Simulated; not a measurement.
Consider the redistribution: `B[SiH](N)[SiH2]F` + `N#C[SiH2]Cl` → `B[SiH2]N` + `N#C[SiH](Cl)[SiH2]F`.

Gas-phase electronic energies from the program, PBE0-D4/def2-TZVP geometries. CBS: MP2 limit from def2 TZ/QZ plus the TZ coupled-cluster correction, frozen cores. One conformer a species, not always the lowest.

```
              species  CCSD(T)/CBS(def2) energy (Eh)
   `B[SiH](N)[SiH2]F`                     -761.70514
        `N#C[SiH2]Cl`                     -842.84721
           `B[SiH2]N`                     -372.16627
`N#C[SiH](Cl)[SiH2]F`                    -1232.38364
```

Question: Work out ΔE.

Answer: ΔE = (-372.16627) + (-1232.38364) − (-761.70514) − (-842.84721) = 0.00244 Eh = +6.4 kJ/mol.

Largest T1 diagnostic among the species: 0.013.

In def2-TZVPP, CCSD(T) changes the Hartree–Fock value by +3.8 kJ/mol (the triples alone add +0.5 kJ/mol) and MP2 changes it by +3.2 kJ/mol.

Wall-clock times of runs on species here: CCSD(T)/def2-TZVPP single point (4 runs), 22 s to 4.1 min each. They ran on 2 to 4 threads of Arm Neoverse V1 (where recorded). Some shared hosts; development build.
